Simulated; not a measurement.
Results of a calculation; reference values are marked as such.
All-electron atom: Np I in [Rn] 5f1 6d1 7s2 7p3 (not the ground configuration). Level of theory: scalar-relativistic Kohn-Sham, r2SCAN, spin-polarised, spherical densities, finite nucleus; open shells are filled with parallel spins first (spin-orbit coupling, left out, can overturn this in heavy ions); meta-GGA in the generalised Kohn-Sham scheme; Fermi nuclear charge, rms radius 5.7436 fm (a radial shooting solver on a logarithmic mesh with Libxc functionals). Some entries of the table are withheld. Estimate them.

| orbital | occ. | eigenvalue (hartree) | <1/r> (bohr^-1) |
|---|---|---|---|
| 1s up | 1 | -4379.856 | 125.0 |
| 1s down | 1 | -4379.855 | 125.0 |
| 2s up | 1 | -824.5018 | 29.49 |
| 2s down | 1 | -824.5002 | 29.49 |
| 2p up | 3 | -682.8959 | 24.49 |
| 2p down | 3 | -682.8941 | 24.49 |
| 3s up | 1 | -210.2385 | 10.87 |
| 3s down | 1 | -210.2315 | 10.87 |
| 3p up | 3 | -170.8911 | 9.467 |
| 3p down | 3 | -170.8837 | 9.467 |
| 3d up | 5 | -137.1409 | 8.762 |
| 3d down | 5 | -137.1345 | 8.762 |
| 4s up | 1 | -54.97722 | 4.743 |
| 4s down | 1 | -54.97230 | 4.742 |
| 4p up | 3 | -42.07997 | 4.169 |
| 4p down | 3 | -42.07624 | 4.168 |
| 4d up | 5 | -29.20037 | 3.763 |
| 4d down | 5 | -29.19576 | 3.763 |
| 4f up | 7 | -15.64915 | 3.418 |
| 4f down | 7 | -15.64147 | 3.418 |
| 5s up | 1 | -13.05766 | 2.140 |
| 5s down | 1 | -13.03265 | 2.142 |
| 5p up | 3 | -9.04112 | 1.853 |
| 5p down | 3 | -9.00976 | 1.855 |
| 5d up | 5 | -4.78524 | 1.554 |
| 5d down | 5 | -4.74679 | 1.556 |
| 6s up | 1 | -2.53188 | 0.9569 |
| 6s down | 1 | -2.48770 | 0.9556 |
| 6p up | 3 | -1.45524 | 0.7890 |
| 6p down | 3 | -1.41175 | 0.7883 |
| 5f up | 1 | -0.86189 | 1.081 |
| 5f down | 0 | -0.81256 | 1.084 |
| 6d up | 1 | -0.40463 | 0.5491 |
| 7s up | 1 | -0.36428 | 0.3822 |
| 6d down | 0 | -0.35051 | 0.5574 |
| 7s down | 1 | -0.29271 | 0.3902 |
| 7p up | 3 | -0.15854 | (1) |
| 7p down | 0 | -0.07520 | (2) |

Answer. 
(1) 7p up <1/r> (bohr^-1): 0.2940
(2) 7p down <1/r> (bohr^-1): 0.3024

The run behind this needed 0.25 s (wall time) on one thread (processor not recorded).
